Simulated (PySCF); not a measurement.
BF₂H₃O, neutral, multiplicity 1.

```xyz
7

B     -0.3297     0.4616     0.0000
H     -0.3269     1.6793     0.0000
F     -0.6930    -0.1850     1.1519
F     -0.6930    -0.1850    -1.1519
O      1.4348     0.0537     0.0000
H      1.4853    -0.5436     0.7770
H      1.4853    -0.5436    -0.7770
```
Charge 0, spin multiplicity 1.

Geometry optimised at PBE-D3(BJ)/def2-SVP.

Calculation: KT2/pcSseg-2 run with PySCF. Non-relativistic, no solvent.

Question: Give the absolute GIAO shielding of each atom: isotropic value and principal components (ppm). (The exact figures need the calculation; the answer reports its results.)

Answer: 
```json
[
 {"atom": "B1", "σ(iso)": "90.8", "σ11": "85.4", "σ22": "92.2", "σ33": "95.0", "span": "9.6"},
 {"atom": "H2", "σ(iso)": "27.0", "σ11": "24.9", "σ22": "25.5", "σ33": "30.5", "span": "5.5"},
 {"atom": "F3", "σ(iso)": "285.1", "σ11": "183.8", "σ22": "331.7", "σ33": "339.8", "span": "156.0"},
 {"atom": "F4", "σ(iso)": "285.1", "σ11": "183.8", "σ22": "331.7", "σ33": "339.8", "span": "156.0"},
 {"atom": "O5", "σ(iso)": "230.4", "σ11": "179.6", "σ22": "221.9", "σ33": "289.8", "span": "110.2"},
 {"atom": "H6", "σ(iso)": "28.0", "σ11": "22.6", "σ22": "24.6", "σ33": "36.9", "span": "14.3"},
 {"atom": "H7", "σ(iso)": "28.0", "σ11": "22.6", "σ22": "24.6", "σ33": "36.9", "span": "14.3"}
]
```
